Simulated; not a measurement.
Calculated with an electronic-structure code (gas phase, PBE0-D4/def2-TZVP geometries, no zero-point term in ΔE). CBS: MP2 limit from def2 TZ/QZ plus the TZ coupled-cluster correction, frozen cores. DFT in def2-TZVPP. B3LYP here is the variant with VWN-RPA as its local correlation; programs differ in this. Each species was taken in one conformer, which may not be the lowest.

`F[SiH2]C(F)[SiH3]` + `C=C[SiH](C)O` → `C=C[SiH](C)O[SiH3]` + `FC[SiH2]F`  (ligand exchange at the Si–C bond)

```csv
level,ΔE (kJ/mol),difference from CCSD(T)/CBS
PBE-D4,-104.0,16.7
r2SCAN-D4,-116.8,3.9
PBE0-D4,-112.6,8.1
B3LYP-D4,-122.6,-1.9
ωB97X-V,-118.5,2.2
ωB97M-V,-117.2,3.5
B2PLYP,-123.8,-3.1
PBE,-103.4,17.3
r2SCAN,-116.2,4.5
PBE0,-111.7,9.0
B3LYP,-122.0,-1.3
HF/def2-TZVPP,-145.4,-24.7
MP2/def2-TZVPP,-123.7,-3.0
SCS-MP2/def2-TZVPP,-127.7,-7.0
CCSD/def2-TZVPP,-124.5,-3.8
CCSD(T)/def2-TZVPP,-120.7,0.0
HF/def2-QZVPP,-147.9,-27.2
MP2/def2-QZVPP,-124.6,-3.9
SCS-MP2/def2-QZVPP,-128.4,-7.7
HF/CBS(def2),-148.2,-27.5
MP2/CBS(def2),-123.7,-3.0
CCSD/CBS(def2),-124.5,-3.8
CCSD(T)/CBS,-120.7,0
```

Largest T1 diagnostic among the species: 0.012.

From PBE to PBE0 (25 % exact exchange), in def2-TZVPP and without D4, ΔE moves by −8.4 kJ/mol. In def2-TZVPP, CCSD(T) changes the Hartree–Fock value by +24.7 kJ/mol (the triples alone add +3.8 kJ/mol) and MP2 changes it by +21.7 kJ/mol.

CCSD(T)/CBS has its own doubt, a few kJ/mol and more with outer-core shells, so smaller differences from it don't rank the levels.

Wall times of runs on species here (8 to 16 atoms): PBE-D4/def2-TZVPP single point (4 runs), 2.6 to 7 s each on 2 to 4 threads, plus one NVIDIA H100 GPU for one of the runs; PBE0-D4/def2-TZVP vibrational analysis (3 runs), 1.7 to 7.6 min each on 2 to 4 threads, plus one NVIDIA H100 GPU for one of the runs. The processor was Arm Neoverse V1 (where recorded). Some hosts and some GPUs were shared, so the times are rough. The program was a development build.
